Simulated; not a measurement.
Consider the formal exchange of groups at a B–N bond: `OB[NH][GaH2]` + `F[SiH]([SiH3])Cl` → `OB[Si](F)([SiH3])Cl` + `[NH2][GaH2]`.

Gas-phase electronic energies from the program, PBE0-D4/def2-TZVP geometries. CCSD(T)/CBS is the MP2 limit (def2-TZVPP, def2-QZVPP) plus CCSD(T) − MP2 in def2-TZVPP, frozen cores. DFT in def2-TZVPP. B3LYP here is the variant with VWN-RPA as its local correlation; programs differ in this. For Ga outer-core shells are correlated without core-valence functions, which leaves a few kJ/mol of doubt a bond. Scalar relativity is left out up to krypton. Each species was taken in one conformer, which may not be the lowest. Close contacts that the SMILES don't draw, and that count in the energies: Ga···O 2.21 Å in `OB[NH][GaH2]`.

`OB[NH][GaH2]`:

Cartesian coordinates in Å:
```
O 0.175 -0.088 -1.214
B -1.006 -0.343 -0.467
N -0.720 -0.109 0.859
Ga 1.121 0.405 0.725
H 0.180 -0.194 -2.164
H -2.012 -0.694 -1.010
H -1.364 -0.208 1.620
H 2.194 -0.709 0.976
H 1.432 1.940 0.674
```

`F[SiH]([SiH3])Cl`:

Z-matrix (Å, degrees):
```
Si
Si 1 2.339
Cl 1 2.049 2 109.0
F 1 1.597 2 109.8 3 118.0
H 1 1.481 2 115.4 3 -120.7
H 2 1.486 1 108.3 3 61.6
H 2 1.485 1 109.2 3 -58.0
H 2 1.487 1 110.0 3 -178.7
```

`OB[Si](F)([SiH3])Cl`:

Cartesian coordinates in Å:
```
O 1.046 -0.844 1.811
B -0.273 -0.895 1.537
Si -0.870 -0.165 -0.258
F -2.271 0.602 -0.083
Si 0.601 1.220 -1.448
Cl -1.239 -1.827 -1.432
H 1.288 -1.237 2.656
H -1.043 -1.384 2.320
H -0.007 1.604 -2.749
H 1.866 0.479 -1.692
H 0.901 2.448 -0.663
```

`[NH2][GaH2]`:

Z-matrix (Å, degrees):
```
N
Ga 1 1.813
H 1 1.006 2 124.1
H 1 1.006 2 124.0 3 -180.0
H 2 1.561 1 116.7 3 -180.0
H 2 1.561 1 116.7 3 0.0
```

```json
{"level": "PBE-D4", "ΔE (kJ/mol)": "104.6", "difference from CCSD(T)/CBS": "-16.7"}
{"level": "B3LYP-D4", "ΔE (kJ/mol)": "114.7", "difference from CCSD(T)/CBS": "-6.6"}
{"level": "ωB97X-V", "ΔE (kJ/mol)": "119.8", "difference from CCSD(T)/CBS": "-1.5"}
{"level": "ωB97M-V", "ΔE (kJ/mol)": "125.9", "difference from CCSD(T)/CBS": "4.6"}
{"level": "r2SCAN", "ΔE (kJ/mol)": "122.5", "difference from CCSD(T)/CBS": "1.2"}
{"level": "HF/def2-TZVPP", "ΔE (kJ/mol)": "133.2", "difference from CCSD(T)/CBS": "11.9"}
{"level": "MP2/def2-TZVPP", "ΔE (kJ/mol)": "132.2", "difference from CCSD(T)/CBS": "10.9"}
{"level": "SCS-MP2/def2-TZVPP", "ΔE (kJ/mol)": "130.6", "difference from CCSD(T)/CBS": "9.3"}
{"level": "CCSD(T)/def2-TZVPP", "ΔE (kJ/mol)": "126.5", "difference from CCSD(T)/CBS": "5.2"}
{"level": "MP2/def2-QZVPP", "ΔE (kJ/mol)": "129.0", "difference from CCSD(T)/CBS": "7.7"}
{"level": "CCSD(T)/CBS", "ΔE (kJ/mol)": "121.3", "difference from CCSD(T)/CBS": "0"}
```

Largest T1 diagnostic among the species: 0.014.

From PBE to PBE0 (25 % exact exchange), in def2-TZVPP and without D4, ΔE moves by +10.8 kJ/mol.

CCSD(T)/CBS has its own doubt, a few kJ/mol and more with outer-core shells, so smaller differences from it don't rank the levels.

Wall times of runs on species here (6 to 11 atoms): PBE-D4/def2-TZVPP single point (4 runs), 0.4 to 3.5 s each; B3LYP-D4/def2-TZVPP single point (4 runs), 0.6 to 7.5 s each; B97M-V/def2-TZVPP single point (3 runs), 1 to 15 s each; MP2/def2-QZVPP single point (3 runs), 23 to 31 s each; PBE0-D4/def2-TZVP relaxation (4 runs), 2.3 to 77 s each; PBE0-D4/def2-TZVP vibrational analysis (3 runs), 11 s to 2.4 min each. They ran on 2 to 4 threads of AMD EPYC 9R45 or Arm Neoverse V2 (where recorded). Some hosts were shared, so the times are rough. The program was a development build.
